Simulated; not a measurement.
A set of 12 reactions (ligand exchange), with CCSD(T)/CBS values in kJ/mol:

```tsv
reaction	ΔE
`[BH2][GaH2]` + `CCO` → `CC[O][GaH2]` + BH₃	-72.6
`F[SiH2][NH][AlH2]` + `CN[SiH2]Cl` → `CN([SiH2]F)[SiH2]Cl` + `[NH2][AlH2]`	4.0
`[CH3][SnH2][SiH2]Cl` + `N[SiH2][SiH3]` → `[SiH3][SiH2]N[SiH2]Cl` + `[CH3][SnH3]`	-47.9
`B[O][AlH][CH3]` + `O[SiH2]F` → `BO[SiH2]F` + `[CH3][AlH][OH]`	8.7
`O[Si](O)(O)O[SiH2]F` + `O[SiH2]S` → `O[SiH2]S[Si](O)(O)O` + `O[SiH2]F`	60.1
`C[SiH](F)[SiH3]` + CH₃OH → `CO[SiH](C)[SiH3]` + H–F	39.1
`CC[Te]B(O)O` + HBr → `OB(O)Br` + `CC[TeH]`	-32.7
`C=C[SiH](Cl)Cl` + `N[SiH](F)F` → `F[SiH](F)N[SiH](Cl)Cl` + `C=C`	-60.0
`SC[O][SnH3]` + HBr → `[Br][SnH3]` + `OCS`	-67.8
`C=[C]([AlH2])SC` + `O[SiH2][AlH2]` → `[AlH2][O][SiH2][AlH2]` + `C=CSC`	-147.5
`BCB` + `C[SiH](S)Cl` → `BS[SiH](C)Cl` + `BC`	-75.3
`B[O][AlH][CH3]` + `SBS` → `BSBS` + `[CH3][AlH][OH]`	62.3
```

Gas-phase electronic energies from the program, PBE0-D4/def2-TZVP geometries. CBS: MP2 limit from def2 TZ/QZ plus the TZ coupled-cluster correction, frozen cores. This one scheme is used for every species. Functionals use def2-TZVPP. B3LYP here is the variant with VWN-RPA as its local correlation; programs differ in this. def2 core potentials past Kr. For Br, Ga, Sn, Te outer-core shells are correlated without core-valence functions, which leaves a few kJ/mol of doubt a bond. Scalar relativity is left out up to krypton. Each species was taken in one conformer, which may not be the lowest.

Task: Give the mean, mean absolute and largest difference (level minus CCSD(T)/CBS, kJ/mol) for: PBE-D4, B3LYP-D4, ωB97X-V, ωB97M-V, B2PLYP, PBE, r2SCAN, PBE0, HF/def2-TZVPP, MP2/def2-TZVPP, SCS-MP2/def2-TZVPP, CCSD(T)/def2-TZVPP, HF/CBS(def2), MP2/CBS(def2). (Estimate.)

Result: the program gave:
```
             level  mean  mean absolute  largest
            PBE-D4   2.3            6.6    -20.7
          B3LYP-D4   0.2            2.6      9.2
           ωB97X-V   0.3            2.5      5.3
           ωB97M-V  -0.1            2.9     -6.4
            B2PLYP   0.6            4.4     -7.8
               PBE   4.1            7.5     16.1
            r2SCAN   0.9            3.2      8.4
              PBE0   2.7            6.6     14.9
     HF/def2-TZVPP   0.4           15.5     37.4
    MP2/def2-TZVPP  -2.4            3.3    -11.9
SCS-MP2/def2-TZVPP  -1.4            3.7    -12.6
CCSD(T)/def2-TZVPP  -0.3            1.9     -6.2
      HF/CBS(def2)   0.6           16.4     41.0
     MP2/CBS(def2)  -2.1            2.7     -8.6
```

The largest T1 diagnostic in the set is 0.015, for `BSBS` (customary mark 0.02).

CCSD(T)/CBS is a level of theory with its own doubt, and the functionals carry their triple-zeta basis error, so these figures describe this set and don't rank the functionals.

Wall-clock times of runs on species here (2 to 15 atoms): PBE-D4/def2-TZVPP single point (44 runs), 0.2 to 14 s each on 2 to 4 threads, plus one NVIDIA H100 GPU for 6 of the runs; B97M-V/def2-TZVPP single point (37 runs), 0.45 to 16 s each on 2 to 4 threads, plus one NVIDIA H100 GPU for one of the runs; wB97M-V/def2-TZVPP single point (44 runs), 0.55 to 21 s each on 2 to 4 threads, plus one NVIDIA H100 GPU for 6 of the runs; PBE0-D4/def2-TZVP vibrational analysis (35 runs), 1.2 s to 6.3 min each on 2 to 4 threads. They ran on various AMD EPYC, Arm Neoverse and Intel Xeon processors (where recorded). Some hosts and some GPUs were shared, so the times are rough. The program was a development build.
